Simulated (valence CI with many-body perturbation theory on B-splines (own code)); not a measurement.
Sensitivity of CI+MBPT for Fl¹⁰⁷⁺

Calculated by valence CI with perturbative core correlation (CI+MBPT): five valence electrons over a frozen Dirac-Fock core [He], radial functions for each j: 6 s, 6 p, 5 d, 3 f, 1 g, with the one-electron correlation potential Σ1, the two-electron term Σ2, the three-electron term Σ3, Breit, model QED; selected CI, second order for the rest, scaled by the run's own slope (own B-spline code, finite nucleus).

The last digits are not significant, and no measured levels were compared; by estimate large intervals hold to a few tenths of a per cent, small ones and those within an open d or f shell to about a per cent. Among the levels kept, up to 2500 cm⁻¹ of a level comes from second order outside the variational space, and about a tenth of that is noise between levels of different J, which matters for small intervals. The start configuration was taken from a lighter ion of the sequence.

The reference run has the lowest level (2s^2 2p1/2^2 2p3/2) J=3/2 and an ionisation energy of 42189.8 eV. Its largest variational space holds 10000 state functions.

Levels are named by their leading jj configuration (3d3/2^4 stands for four electrons in 3d with j = 3/2), which in mixed levels can hold well under half, so a name can repeat and another be missing.

Changed runs:
A. QED terms on → off
B. highest l with Σ1, explicit Σ2 and valence Breit (higher l get mean screening factors) 3 → 0
C. shift of the energy in Σ1 (hartree) 0 → 139.378; hole-hole ladder in Σ2 on → off
D. size limit of the variational space 10000 → 100; second order for the rest on → off (bad on purpose)

Excitation energies of the reference run in × 10³ cm⁻¹, and shifts in cm⁻¹:

```csv
Level,Reference,A,B,C,D
(2s^2 2p1/2 2p3/2^2) J=3/2,99448,+64536,+134142,+57,+17498
(2s^2 2p1/2 2p3/2^2) J=5/2,99525,+64295,+444580,+57,-4958
(2s^2 2p1/2 2p3/2^2) J=1/2,100490,+65178,+33746,+111,-860
(2s 2p1/2^2 2p3/2^2) J=5/2,104279,+746494,+50808,-599,+3231
(2s 2p1/2^2 2p3/2^2) J=1/2,105969,+747782,-313445,-543,+13588
(2s 2p1/2^2 2p3/2^2) J=3/2,106004,+747832,-143772,-598,+23230
(2s^2 2p1/2^2 3s) J=1/2,157374,-87278,+152013,+175,-7044
(2s^2 2p1/2^2 3p1/2) J=1/2,158857,+117346,+28867,+16,-9140
(2s^2 2p1/2^2 3p3/2) J=3/2,188235,+119406,+126492,+29,+4942
(2s^2 2p1/2^2 3d3/2) J=3/2,189420,+161136,+52037,+34,+6156
(2s^2 2p1/2^2 3d5/2) J=5/2,195147,+151237,+160234,+35,-4504
(2s^2 2p3/2^3) J=3/2,200680,+139689,+91922,+166,-460
Ionisation energy (eV),42189.8,+20.3,+23.6,+0.0047,-3.4
```

Time and hardware: 5 timed runs behind this took 1.1 to 4.3 s of wall time each (median 4 s), on one thread of AMD EPYC 9R45 (Zen 5). The hosts were shared with other jobs, which can slow a run.
